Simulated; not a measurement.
Fr II, 86 electrons, occupied as [Xe] 4f14 5d8 6s2 6p6 6d2 (not the ground configuration). Method: scalar-relativistic Kohn-Sham, OLYP, spin-unpolarised, spherical densities, finite nucleus; Fermi nuclear charge, rms radius 5.6951 fm; computed with a radial shooting solver on a logarithmic mesh with Libxc functionals.

Unscreened Slater integrals over Kohn-Sham orbitals (eV).

integral,value
"F0(6d,6d)",7.4203
"F2(6d,6d)",3.8517
"F4(6d,6d)",2.5383
"F0(6d,6p)",8.8801
"F2(6d,6p)",4.0064
"G1(6d,6p)",4.1440
"G3(6d,6p)",2.6013
"F0(6d,6s)",9.2143
"G2(6d,6s)",1.9686
"F0(6d,5d)",9.6948
"F2(6d,5d)",1.9757
"F4(6d,5d)",0.82099
"G0(6d,5d)",0.35294
"G2(6d,5d)",0.46002
"G4(6d,5d)",0.39136
"F0(6p,6p)",12.084
"F2(6p,6p)",6.6162
"F0(6p,6s)",13.156
"G1(6p,6s)",8.2804
"F0(6p,5d)",14.726
"F2(6p,5d)",4.9485
"G1(6p,5d)",1.5569
"G3(6p,5d)",1.4579
"F0(6s,6s)",14.725
"F0(6s,5d)",17.320
"G2(6s,5d)",3.1280
"F0(5d,5d)",24.435
"F2(5d,5d)",12.976
"F4(5d,5d)",8.8124

Derived for the open shells (J is the average intra-shell exchange parameter used in DFT+U). 5d: Racah B = F2/49 - 5 F4/441 = 0.1649 eV, C = 35 F4/441 = 0.6994 eV, C/B = 4.24, F4/F2 = 0.679, J = (F2 + F4)/14 = 1.556 eV. 6d: Racah B = F2/49 - 5 F4/441 = 0.04983 eV, C = 35 F4/441 = 0.2014 eV, C/B = 4.04, F4/F2 = 0.659, J = (F2 + F4)/14 = 0.4564 eV.

Timing: the calculation behind this took 0.18 s on one thread (processor not recorded).
